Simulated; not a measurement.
Reactions of CH8N2OSi (`CN[SiH](N)O`).

Isolated molecules relaxed with PBE0-D4/def2-TZVP; ΔE leaves out vibrations. CCSD(T)/CBS is the MP2 limit (def2-TZVPP, def2-QZVPP) plus CCSD(T) − MP2 in def2-TZVPP, frozen cores. This one scheme is used for every species. DFT in def2-TZVPP. Open shells (•) are unrestricted, without spin–orbit coupling. def2 core potentials past Kr. For Ga, Ta outer-core shells are correlated without core-valence functions, which leaves a few kJ/mol of doubt a bond. Scalar relativity is left out up to krypton. Each species was taken in one conformer, which may not be the lowest.

| reaction | B2PLYP (eV) | PBE-D4 (eV) | CCSD(T)/CBS(def2) (eV) |
| --- | --- | --- | --- |
| `CN[SiH](N)O` + H₂O → `CN[SiH](O)O` + NH₃ | -0.52 | -0.46 | -0.48 |
| `CN[SiH](N)O` + `CC#N` → `CN[SiH](C)O` + `N#CN` | 1.05 | 0.89 | 1.10 |
| `CN[SiH](N)O` + `N[SiH2]S[SiH3]` → `N[SiH2]S[SiH](N)O` + `CN[SiH3]` | 0.00 | -0.07 | 0.01 |
| `CN[SiH](N)O` + H₂ → `CN[SiH2]N` + H₂O | 1.01 | 0.97 | 1.01 |
| `CN[SiH](N)O` → `CNN` + `O[SiH]` | 4.92 | 4.74 | 5.04 |
| `CN[SiH](N)O` + `[OH][GaH2]` → `C[O][GaH2]` + `N[SiH](N)O` | 0.15 | 0.17 | 0.18 |
| `CN[SiH](N)O` + `[NH2][Ta]([NH2])(=[O])[F]` → `CN[SiH](N)F` + `[NH2][Ta]([NH2])(=[O])[OH]` | -0.10 | -0.04 | -0.13 |
| `CN[SiH](N)O` + CH₄ → `CN[SiH](C)N` + H₂O | 1.30 | 1.15 | 1.21 |
| `CN[SiH](N)O` + `N[SiH2]S` → `N[SiH2]S[SiH](N)O` + CH₃NH₂ | -0.16 | -0.34 | -0.20 |
| `CN[SiH](N)O` → `C[NH]`• + `N[SiH]O`• | 4.61 | 4.50 | 4.87 |

Largest T1 diagnostic: 0.020, for `[NH2][Ta]([NH2])(=[O])[F]`.

Wall times of runs on species here (2 to 15 atoms): PBE-D4/def2-TZVPP single point (26 runs), 0.1 to 39 s each on 2 to 4 threads, plus one NVIDIA H100 GPU for one of the runs; PBE0-D4/def2-TZVP vibrational analysis (21 runs), 0.15 s to 3.8 min each on 2 to 4 threads. They ran on various AMD EPYC, Arm Neoverse and Intel Xeon processors (where recorded). Some hosts and some GPUs were shared, so the times are rough. The program was a development build.
